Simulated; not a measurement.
Program: an electronic-structure code. Geometries: PBE0-D4/def2-TZVP. ΔE: electronic, gas phase. CCSD(T)/CBS adds triple-zeta CCSD(T) − MP2 to the extrapolated MP2 energy (def2 sets, frozen cores). Functionals use def2-TZVPP. For Br outer-core shells are correlated without core-valence functions, which leaves a few kJ/mol of doubt a bond. Scalar relativity is left out up to krypton. Each species was taken in one conformer, which may not be the lowest.

Reaction (formal exchange of groups at the Si–O bond): `B[Si](O)(F)Cl` + `CC(C)=CBr` → `B[Si](C)(F)Cl` + `C/C(O)=C/Br`

```json
{"level": "ωB97X-V", "ΔE (eV)": "1.14"}
{"level": "r2SCAN", "ΔE (eV)": "1.10"}
{"level": "SCS-MP2/def2-TZVPP", "ΔE (eV)": "1.30"}
{"level": "MP2/CBS(def2)", "ΔE (eV)": "1.31"}
```

(1) What does CCSD(T)/CBS give? (Best estimate.)

Largest T1 diagnostic among the species: 0.011.

Answers

(1) The calculation gave: +1.25 eV. The listed levels differ from it by -0.11, -0.15, 0.05, 0.06 eV.

From PBE to PBE0 (25 % exact exchange), in def2-TZVPP and without D4, ΔE moves by +0.07 eV.

CCSD(T)/CBS has its own doubt, a few kJ/mol and more with outer-core shells, so smaller differences from it don't rank the levels.

Wall-clock times of runs on species here (8 to 12 atoms): PBE0-D4/def2-TZVPP single point (4 runs), 3.2 to 7.5 s each; CCSD(T)/def2-TZVPP single point (4 runs), 2.4 to 7.5 min each. They ran on 2 to 4 threads of various Arm Neoverse and Intel Xeon processors. The hosts were shared with other jobs. The program was a development build.
